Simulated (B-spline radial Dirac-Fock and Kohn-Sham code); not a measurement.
Diagram lines of Pa⁷³⁺

System: Pa⁷³⁺ in the configuration 1s2 2s2 2p6 3s2 3p6.

Level of theory: Dirac-Fock energy differences between relaxed states, corrected for Breit and QED terms; an atomic code on a B-spline grid. A line energy is the difference of two single-hole energies; the list is a selection of electric-dipole transitions between resolved j subshells. Electron correlation is not included.

```
       line  energy (keV)  wavelength (Å)
 Kβ1 (K-M3)       109.493         0.11324
 Kβ3 (K-M2)       108.527         0.11424
 Kα1 (K-L3)        96.073         0.12905
 Kα2 (K-L2)        92.428         0.13414
Lβ3 (L1-M3)        17.806         0.69632
Lβ4 (L1-M2)        16.840         0.73625
 Lη (L2-M1)        15.798         0.78483
 Lℓ (L3-M1)        12.153          1.0202
```

Values without a named source are computed, but for edge energies of neutral atoms, which are taken from tables.
